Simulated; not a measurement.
The same path of CH6GaN + H2 (11 atoms, charge 0, multiplicity 1) was run twice with different band settings. Lost on the way: H6–H7. Made: Ga1–H7, N2–H6.

The calculation used an electronic-structure code, RKS PBE-D4/def2-SVP.

Relaxed end points:

```xyz
11
Properties=species:S:1:pos:R:3
Ga -1.258 1.405 0.116
N 0.068 0.214 0.559
C 0.014 -1.236 0.542
H -2.602 0.759 -0.383
H -0.891 2.923 0.280
H 1.610 0.238 -1.543
H 2.140 0.061 -2.076
H 0.958 0.579 0.911
H 0.779 -1.684 -0.135
H 0.163 -1.685 1.551
H -0.979 -1.574 0.178
```

```xyz
11
Properties=species:S:1:pos:R:3
Ga -0.822 1.295 -0.721
N 0.594 0.114 0.398
C 0.324 -1.334 0.380
H -2.142 0.879 0.069
H -0.202 2.735 -0.438
H 1.530 0.318 0.019
H -0.581 0.643 -2.154
H 0.597 0.475 1.363
H 1.064 -1.922 0.963
H -0.688 -1.516 0.790
H 0.325 -1.687 -0.669
```

Common settings: climbing image yes; spring 5.0 eV/Å²; optimiser quadratic models (default); start path through a guess of the saddle point; force threshold 0.03 eV/Å; iteration limit 60; end points relaxed.

| run | movable images |
| --- | --- |
| 1 | 5 |
| 2 | 3 |

(1) What does each run give, and how far can it be trusted?

Results:

(1) Run 1: converged after 15 iterations, highest image 0.744 eV above the first end. Neighbouring images differ by up to 1.4 eV, so the band resolves the path poorly. A vibrational analysis at the climbing image gives one clearly imaginary mode, 960i cm⁻¹: a first-order saddle point.
Run 2: converged after 18 iterations, highest image 0.744 eV above the first end. Neighbouring images differ by up to 1.5 eV, so the band resolves the path poorly. Another band between the same ends (5 images) ends at a top of the same energy, where a vibrational analysis finds 1 clearly imaginary mode. So few images can step over the top or miss a turn of the path.
The orbitals stay closed-shell, which can raise the energy where a bond breaks towards radicals; this wasn't checked here.

Wall time of the runs, where recorded: PBE-D4/def2-SVP relaxation (2 runs, 11 atoms), 33 to 39 s each; PBE-D4/def2-SVP vibrational analysis, 68 s; PBE-D4/def2-SVP path search (2 runs, 11 atoms), 92 s to 2.1 min each. They ran on 2 threads of Arm Neoverse V1. Launch command: `dft run input.yaml --threads 2 --pin off --max-ram 3072MiB --backend cpu --events-out ev --progress --plain --runs-dir out`. Each time covers all that its run computed. The hosts were shared with other jobs. The program was a development build.
